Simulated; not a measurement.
Someone proposes this structure and relaxes it. SbFCl, start shape: linear.

```xyz
3

Sb     0.0000     0.0000     0.1548
F      0.0000     0.0000     2.1771
Cl     0.0000     0.0000    -2.3318
```
Charge 0, spin multiplicity 2.

Level of theory: PBE-D3(BJ)/def2-TZVP with def2 ECPs, unrestricted as run.

After 4 energy evaluations the energy has fallen by 0.01 kcal/mol and the intended bonds are there, in a shape that is linear. The end point (C∞v): first-order saddle, 160i cm⁻¹. The lowest imaginary mode moves mainly F2. The symmetry of the start probably held the run here.
Pushed off the saddle, the structure relaxes by a further 31.8 kcal/mol and now the bonds are those of the previous point, in a shape that is bent, 98° (now against before: Cl–Sb 2.36 against 2.48 Å; F–Sb 1.94 against 2.02 Å; sorted bond angles differing by up to 82°). The end point (Cs): minimum.

Final geometry:
Bonds (Å): Sb1–F2 1.941, Sb1–Cl3 2.355; angles (°): F2–Sb1–Cl3 97.5.

At the end point <S²> = 0.75. Spin–orbit coupling is left out, which matters for heavy atoms. At the first point: This linear structure has bending modes that are not degenerate, as happens for one component of a Π or Δ state; one real determinant describes such a state only in part. At the first point: The multiplicity was held at 2; other spin states were not compared, and one may lie lower. Bonds are judged by distance (1.2 times the sum of covalent radii, 1.32 for bridging hydrogen, 1.5 where pieces are held stiffly; atoms across a flat four-ring of two O, N, S or halogen bridges, and doubly bridged s-block atoms, are not joined).
